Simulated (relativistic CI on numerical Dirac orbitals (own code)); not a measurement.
Energy levels of Mt LXXI

Method of calculation: Dirac-Coulomb-Breit CI, orbitals from a KLI potential per configuration, QED by a radiative potential, unscaled Slater integrals (own radial code, finite nucleus).

Configuration list (outside the closed core [Ar] 3d10): 4s²4p⁶4d³, 4s²4p⁶4d²4f, 4s²4p⁵4d⁴, 4s4p⁶4d⁴, 4s4p⁶4d³4f, 4s²4p⁶4d4f5s, 4s²4p⁶4d²5s, 4s²4p⁶4d²5p, 4s²4p⁶4d²5d, 4s²4p⁵4d³5s, 4s²4p⁶4d4f², 4s²4p⁶4f³, 4s4p⁶4d4f³, 4s²4p⁶4f²5s, 4s²4p⁶4f²5p, 4s²4p⁶4d5s², 4s²4p⁶4f5s², 4s4p⁶4d4f5s², 4s²4p⁶5s²5p. Double excitations out of closed p, d and f shells are left out; levels of such configurations are missing from the list, as are those of other unlisted configurations, and high levels can miss mixing partners. These lack a partner that the ground configuration has and come out too high: 4s²4p⁶4d²5d, 4s²4p⁵4d³5s.

The lowest level is 4s²4p⁶4d³ ²D3/2, with 44 % of that term; Hund's rules for 4s²4p⁶4d³ give ⁴F with J = 3/2, of which the calculation keeps J, while another term leads.

```tsv
No.	Configuration	Term	J	E (eV)	%	Landé g
1	4s²4p⁶4d³	²D	3/2	0.000	44	0.763
2	4s²4p⁶4d³	⁴F	5/2	133.491	77	1.059
3	4s²4p⁶4d³	⁴P	3/2	137.078	38	1.143
4	4s²4p⁶4d³	²H	9/2	140.827	51	1.017
5	4s²4p⁶4d³	⁴P	1/2	140.993	55	1.756
6	4s²4p⁶4d³	²G	7/2	141.245	51	1.024
7	4s²4p⁶4d³	²D	5/2	158.169	54	1.189
8	4s²4p⁶4d³	⁴F	7/2	272.846	74	1.141
9	4s²4p⁶4d³	⁴F	9/2	276.873	47	1.123
10	4s²4p⁶4d³	⁴P	3/2	279.390	39	1.083
11	4s²4p⁶4d³	²P	1/2	281.619	55	1.558
12	4s²4p⁶4d³	⁴P	5/2	281.683	49	1.339
13	4s²4p⁶4d³	²H	11/2	283.531	100	1.079
14	4s²4p⁶4d³	²F	7/2	288.961	72	1.068
15	4s²4p⁶4d³	²F	5/2	289.395	47	1.061
16	4p⁵4d⁴(1S)	²P°	3/2	301.014	20	1.369
17	4s²4p⁶4d³	²D	3/2	303.192	86	0.839
18	4s²4p⁶4d³	²G	9/2	416.224	46	1.177
19	4s²4p⁶4d³	²P	3/2	424.885	47	1.175
20	4p⁵4d⁴(3P)	⁴D°	5/2	428.336	30	1.446
21	4s²4p⁶4d³	²D	5/2	431.485	56	1.177
22	4p⁵4d⁴(5D)	⁴P°	1/2	434.679	27	1.670
23	4p⁵4d⁴(3P)	²D°	3/2	435.587	26	1.292
24	4p⁵4d⁴(1D)	²F°	7/2	435.805	26	1.192
25	4p⁵4d⁴(3F)	⁴F°	9/2	436.011	26	1.168
26	4p⁵4d⁴(1G)	²H°	11/2	439.543	31	1.127
27	4s²4p⁵4d⁴	²F°	7/2	441.781	21	1.101
28	4p⁵4d⁴(1G)	²F°	5/2	445.204	24	1.033
29	4p⁵4d⁴(3F)	⁴D°	3/2	449.516	21	1.357
30	4p⁵4d⁴(3F)	⁴D°	5/2	450.823	22	1.195
31	4p⁵4d⁴(3F)	²G°	9/2	453.105	33	1.105
32	4p⁵4d⁴(1F)	²F°	7/2	455.742	25	1.126
33	4p⁵4d⁴(1G)	²F°	5/2	455.781	26	0.901
34	4p⁵4d⁴(1F)	²D°	3/2	461.657	26	0.828
35	4p⁵4d⁴(5D)	⁴D°	1/2	462.642	23	0.744
36	4d²(3F)4f	⁴H°	7/2	475.961	44	0.815
37	4d²(3F)4f	⁴I°	9/2	477.162	56	0.813
38	4d²(1D)4f	²P°	1/2	499.234	29	0.728
39	4d²(1S)4f	²F°	5/2	500.465	43	0.843
40	4d²(1D)4f	²F°	7/2	529.544	26	1.078
41	4d²(1D)4f	²D°	3/2	529.626	27	0.812
42	4d²(3F)4f	⁴F°	5/2	532.177	22	1.048
43	4d²(3F)4f	⁴I°	11/2	533.333	28	1.013
44	4d²(3F)4f	⁴H°	9/2	534.182	30	1.035
45	4d²(1D)4f	²P°	3/2	535.221	26	1.453
```

Energies count from the lowest computed level; ° marks odd parity. Percentages are summed over parent terms; the parents shown are those of the largest component, closed shells are left out there.

The mean weight of the leading LS term, summed over parents, in these 45 levels is 41 %, and that of the leading jj configuration (from the same eigenvectors) 93 %, so jj coupling describes them better and the LS labels are nominal.

At this charge energies of transitions that change n are usually good to better than 1 %, and those within a shell (Δn = 0) to a few per cent.

LS names give the leading component of a level, which can be under half, so a name can repeat, a term be missing and a line seem to break the LS rules.

The run behind this took 2.8 s of wall time on one thread of Intel Xeon Platinum 8488C (Sapphire Rapids). The host was shared with other jobs.
